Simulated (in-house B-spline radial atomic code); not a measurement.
Orbital energies and mean radii along the 33-electron series, configuration [Ar] 3d10 4s2 4p3. The effective charge is n√(-2ε), a non-relativistic measure. Computed with an all-electron radial atomic-structure program (B-spline basis): Dirac-Hartree-Fock, average of the configuration, finite nuclei.

```
  ion    Z  energy of 3d5/2 (Eh)  mean radius of 3d5/2 (bohr)  energy of 3d3/2 (Eh)  mean radius of 3d3/2 (bohr)  energy of 3s1/2 (Eh)  mean radius of 3s1/2 (bohr)  energy of 3p3/2 (Eh)  mean radius of 3p3/2 (bohr)  effective charge of 3d5/2
Pu61+   94               -268.86                      0.13299               -276.58                      0.12787               -348.75                      0.13995               -296.95                      0.14863                     69.567
Am62+   95                     ?                            ?                     ?                            ?                     ?                            ?                     ?                            ?                          ?
Cm63+   96               -284.63                       0.1296               -293.15                      0.12439               -370.98                      0.13553               -314.14                      0.14476                     71.578
Bk64+   97               -292.68                      0.12797               -301.63                      0.12271               -382.45                      0.13338               -322.93                      0.14289                     72.583
Cf65+   98               -300.85                      0.12638               -310.23                      0.12106               -394.18                      0.13127               -331.84                      0.14106                     73.588
Es66+   99                     ?                            ?                     ?                            ?                     ?                            ?                     ?                            ?                          ?
Fm67+  100                -317.5                      0.12331               -327.83                      0.11789               -418.43                      0.12716               -350.06                      0.13753                     75.598
Md68+  101                  -326                      0.12182               -336.81                      0.11636               -430.96                      0.12516               -359.37                      0.13582                     76.603
```

(1) Fill in the row of Am62+.

(2) Fill in the row of Es66+.

(3) How does the screening of 3d5/2 change?

Answers

(1) energy of 3d5/2 (Eh): -276.69; mean radius of 3d5/2 (bohr): 0.13128; energy of 3d3/2 (Eh): -284.81; mean radius of 3d3/2 (bohr): 0.12611; energy of 3s1/2 (Eh): -359.74; mean radius of 3s1/2 (bohr): 0.13772; energy of 3p3/2 (Eh): -305.48; mean radius of 3p3/2 (bohr): 0.14667; effective charge of 3d5/2: 70.572.

(2) energy of 3d5/2 (Eh): -309.12; mean radius of 3d5/2 (bohr): 0.12482; energy of 3d3/2 (Eh): -318.97; mean radius of 3d3/2 (bohr): 0.11946; energy of 3s1/2 (Eh): -406.17; mean radius of 3s1/2 (bohr): 0.12919; energy of 3p3/2 (Eh): -340.89; mean radius of 3p3/2 (bohr): 0.13928; effective charge of 3d5/2: 74.593.

(3) Z less the effective charge goes from 24.43 at Z = 94 to 24.40 at Z = 101; as the effective charge is taken from the energy by the non-relativistic formula, relativistic binding enters this too.

Timing: 8 timed runs behind this needed 0.39 to 1 s of wall time each (median 0.66 s), on one thread (processor not recorded).
